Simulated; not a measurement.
One change: `FCOC(F)(F)F` becomes `CC#CC(F)(F)F`.

PBE0-D4/def2-TZVP geometries, multiplicity 1. Each molecule was computed in one conformer, which needn't be the lowest.

```json
{"property": "size of the dipole moment (PBE/def2-TZVPP) / D", "`FCOC(F)(F)F`": "1.88"}
{"property": "HOMO–LUMO gap (B3LYP/def2-TZVPP) / eV", "`FCOC(F)(F)F`": "11.31"}
{"property": "LUMO energy (PBE/def2-TZVPP) / eV", "`FCOC(F)(F)F`": "0.70"}
{"property": "LUMO energy (ωB97M-V/def2-TZVPP) / eV", "`FCOC(F)(F)F`": "3.10"}
{"property": "size of the dipole moment (B3LYP/def2-TZVPP) / D", "`FCOC(F)(F)F`": "2.04"}
{"property": "HOMO energy (ωB97M-V/def2-TZVPP) / eV", "`FCOC(F)(F)F`": "-12.80"}
```

(1) What does the change do to each property? (Estimate.)

## Answers

(1) The calculation gave: 
```
                                        property  `CC#CC(F)(F)F`  shift
  size of the dipole moment (PBE/def2-TZVPP) / D            3.42   1.54
           HOMO–LUMO gap (B3LYP/def2-TZVPP) / eV            8.29  -3.02
               LUMO energy (PBE/def2-TZVPP) / eV           -0.82  -1.52
           LUMO energy (ωB97M-V/def2-TZVPP) / eV            2.36  -0.74
size of the dipole moment (B3LYP/def2-TZVPP) / D            3.55   1.51
           HOMO energy (ωB97M-V/def2-TZVPP) / eV          -10.85   1.95
```

With PBE0 the HOMO rises by 1.78 eV and the LUMO falls by 1.38 eV, so the gap narrows by about 3.16 eV. PBE moves the HOMO by 1.24 eV and ωB97M-V by 1.95 eV. The zero-point energy changes by 29.3 kJ/mol with +3 modes. Dipoles are sizes alone; their direction can turn.

B3LYP here is the variant with VWN-RPA as its local correlation; programs differ in this.

Positive LUMOs are unbound, so they and the gaps depend on the basis.

Wall-clock times of runs on species here (9 to 10 atoms): PBE0-D4/def2-TZVPP single point (2 runs), 2.6 to 2.7 s each; B97M-V/def2-TZVPP single point (2 runs), 8.5 to 9 s each; wB97M-V/def2-TZVPP single point (2 runs), 9.5 to 11 s each; PBE0-D4/def2-TZVP relaxation (2 runs), 31 to 74 s each; PBE0-D4/def2-TZVP vibrational analysis (2 runs), 2.3 to 2.6 min each. They ran on 4 threads of Arm Neoverse V1 or Arm Neoverse V2. The hosts were shared, and the program was a development build.
